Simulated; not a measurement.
Two members of one family (Series BMe2X), computed with an electronic-structure code in the gas phase. Binding counts from free atoms in the multiplicity of their measured ground term, without zero-point energy. A dash marks a value that wasn't run or was left out as unsound. The structures are stationary points that may keep the symmetry of their start.

First: BMe2(OEt) (singlet, charge 0, r2SCAN-D4/def2-SVP geometry).

```xyz
17

B     0.913    0.036   -0.314
C     2.271    0.819   -0.466
H     3.073    0.143   -0.811
H     2.596    1.312    0.463
H     2.179    1.587   -1.255
C     0.297   -0.810   -1.505
H    -0.773   -0.597   -1.676
H     0.359   -1.891   -1.279
H     0.831   -0.650   -2.455
O     0.309    0.109    0.906
C    -0.932   -0.509    1.219
C    -2.071    0.486    1.109
H    -1.112   -1.382    0.566
H    -0.851   -0.883    2.253
H    -3.022    0.025    1.420
H    -1.881    1.359    1.752
H    -2.184    0.844    0.074
```

```json
{"level": "PBE-D4/def2-SVP", "HOMO (eV)": "-6.41", "LUMO (eV)": "-0.19", "gap (eV)": "6.22", "vertical IE (eV)": "–", "vertical triplet (eV)": "–", "binding per atom (eV)": "4.26"}
{"level": "PBE-D4/def2-TZVP", "HOMO (eV)": "-6.56", "LUMO (eV)": "-0.35", "gap (eV)": "6.21", "vertical IE (eV)": "9.57", "vertical triplet (eV)": "5.93", "binding per atom (eV)": "4.22"}
{"level": "r2SCAN-D4/def2-TZVP", "HOMO (eV)": "-6.85", "LUMO (eV)": "0.05", "gap (eV)": "6.89", "vertical IE (eV)": "–", "vertical triplet (eV)": "6.08", "binding per atom (eV)": "4.16"}
{"level": "PBE0-D4/def2-SVP", "HOMO (eV)": "-7.93", "LUMO (eV)": "0.83", "gap (eV)": "8.75", "vertical IE (eV)": "–", "vertical triplet (eV)": "–", "binding per atom (eV)": "4.21"}
{"level": "ωB97X-V/def2-TZVP", "HOMO (eV)": "-10.45", "LUMO (eV)": "2.59", "gap (eV)": "13.04", "vertical IE (eV)": "10.26", "vertical triplet (eV)": "–", "binding per atom (eV)": "4.15"}
```

Second: BMe2(PMe2) (singlet, charge 0, r2SCAN-D4/def2-SVP geometry).

```xyz
18

B     0.852   -0.090    0.409
C     0.837   -0.134    1.986
H     0.449    0.846    2.333
H     1.840   -0.241    2.431
H     0.172   -0.895    2.427
C     2.128    0.447   -0.344
H     2.311    1.488   -0.020
H     2.091    0.441   -1.444
H     3.026   -0.114   -0.025
P    -0.587   -0.832   -0.551
C    -0.850    0.144   -2.105
C    -2.148   -0.545    0.402
H    -1.129    1.191   -1.909
H    -1.640   -0.326   -2.710
H     0.075    0.130   -2.701
H    -2.386    0.525    0.520
H    -2.992   -1.040   -0.101
H    -2.049   -0.995    1.402
```

Q: Estimate the same table for the second.

A: 
```tsv
level	HOMO (eV)	LUMO (eV)	gap (eV)	vertical IE (eV)	vertical triplet (eV)	binding per atom (eV)
PBE-D4/def2-SVP	-4.91	-1.46	3.45	–	–	4.00
PBE-D4/def2-TZVP	-5.03	-1.64	3.39	7.85	3.09	3.98
r2SCAN-D4/def2-TZVP	-5.19	-1.35	3.83	–	3.03	3.93
PBE0-D4/def2-SVP	-5.97	-0.60	5.37	–	–	3.96
ωB97X-V/def2-TZVP	-8.27	1.32	9.59	7.98	–	3.93
```

Wall time of the runs with 17 to 18 atoms in the input: PBE-D4/def2-SVP single point (2 runs), 1.3 to 2.5 s each; PBE0-D4/def2-SVP single point (2 runs), 1.6 to 3.4 s each; PBE0-D4/def2-TZVP single point (2 runs), 3.3 to 7.5 s each; PBE-D4/def2-TZVP single point (6 runs), 2.2 to 11 s each; r2SCAN-D4/def2-TZVP single point (4 runs), 5.5 to 20 s each; wB97X-V/def2-TZVP single point (4 runs), 9 to 47 s each; r2SCAN-D4/def2-SVP relaxation (2 runs), 13 to 44 s each. They ran on 4 threads of Arm Neoverse N1 or Arm Neoverse V2. Launch command of the longest: `dft run in.yaml --threads 4 --pin off --events-out ev --progress --plain --max-ram 4787MiB`. The times give a sense of scale, and aren't a controlled comparison. The hosts were shared with other jobs. The program was a development build.
